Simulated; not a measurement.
One start relaxed at several levels (unnamed code in def2-TZVP; the program runs unrestricted): [Al(Et)2]+, multiplicity 3.

```xyz
15

Al    -0.1019     0.0266     0.1946
C      1.4963    -0.8044     1.0338
C      1.5922    -2.3103     0.6920
H      1.5154    -0.6729     2.0669
H      2.4341    -0.3042     0.6129
H      1.6914    -2.5335    -0.3263
H      0.7185    -2.8235     1.1339
H      2.5230    -2.7245     1.1427
C     -1.6822     0.8466    -0.5571
C     -1.4696     2.2991    -1.0942
H     -2.4793     0.8365     0.2090
H     -2.0740     0.1860    -1.4252
H     -0.6885     2.3353    -1.8564
H     -1.0949     2.9475    -0.2960
H     -2.3805     2.6959    -1.5303
```
Charge +1, spin multiplicity 3.

Bonds are judged by distance (1.2 times the sum of covalent radii, 1.32 for bridging hydrogen, 1.5 where pieces are held stiffly; atoms across a flat four-ring of two O, N, S or halogen bridges, and doubly bridged s-block atoms, are not joined).

The multiplicity alone is fixed; the levels may sit in different spatial states.

```
level         first stationary point  lowering from it (kcal/mol)         final structure  point group  Al–C bonds (Å)   C–C bonds (Å)   C–H bonds (Å)  lowest mode (cm⁻¹)  rough cost (core-s, shared machine)
------------  ----------------------  ---------------------------  ----------------------  -----------  --------------  --------------  --------------  ------------------  -----------------------------------
PBE                          minimum                          0.0   same bonds, bent, 99°           C2           2.132           1.502  1.099 to 1.112                  26                                  500
r2SCAN                       minimum                          0.0  same bonds, bent, 100°           C1  2.111 to 2.116  1.493 to 1.501  1.091 to 1.103                  35                                  800
B3LYP (VWN5)                 minimum                          0.0   same bonds, bent, 98°           C2           2.170           1.502  1.090 to 1.102                  29                                  800
PBE0                         minimum                          0.0   same bonds, bent, 98°           C2           2.134           1.497  1.091 to 1.102                  26                                  800
```

PBE: At this level the state lies 45.1 kcal/mol above the end found at multiplicity 1.
PBE, B3LYP (VWN5), PBE0: At the end point <S²> = 2.01.
r2SCAN: At this level the state lies 43.3 kcal/mol above the end found at multiplicity 1.
r2SCAN: At the end point <S²> = 2.02.
B3LYP (VWN5): At this level the state lies 46.8 kcal/mol above the end found at multiplicity 1.
PBE0: At this level the state lies 47.1 kcal/mol above the end found at multiplicity 1.
